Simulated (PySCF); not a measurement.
Ionisation energy of No by level of theory

No [Rn] 5f14 7s2 (1S) → No⁺ [Rn] 5f14 7s1 (2S), as a difference of total energies. Calculation: PySCF 2.14, in cc-pVDZ-X2C (9s8p6d4f1g, 100 functions); the spin-free X2C one-electron Hamiltonian (Gaussian nucleus). Correlated levels: valence: [Xe] 4f14 5d10 frozen; valence and next inner shell: [Kr] 4d10 4f14 frozen. The calculations carry no spin-orbit coupling.

```csv
method,ionisation energy (eV),error (eV)
UHF,5.406,-1.220
LDA,6.936,+0.310
PBE,6.668,+0.042
PBE0,6.487,-0.139
r2SCAN,6.413,-0.213
MP2 (valence),6.509,-0.117
SCS-MP2 (valence),6.461,-0.165
MP2 (valence and next inner shell),6.532,-0.094
SCS-MP2 (valence and next inner shell),6.481,-0.145
```

Reference: 6.626 eV (measured; NIST Atomic Spectra Database, ionization energies).

Errors of the correlated levels include the incompleteness of this basis and the frozen core.
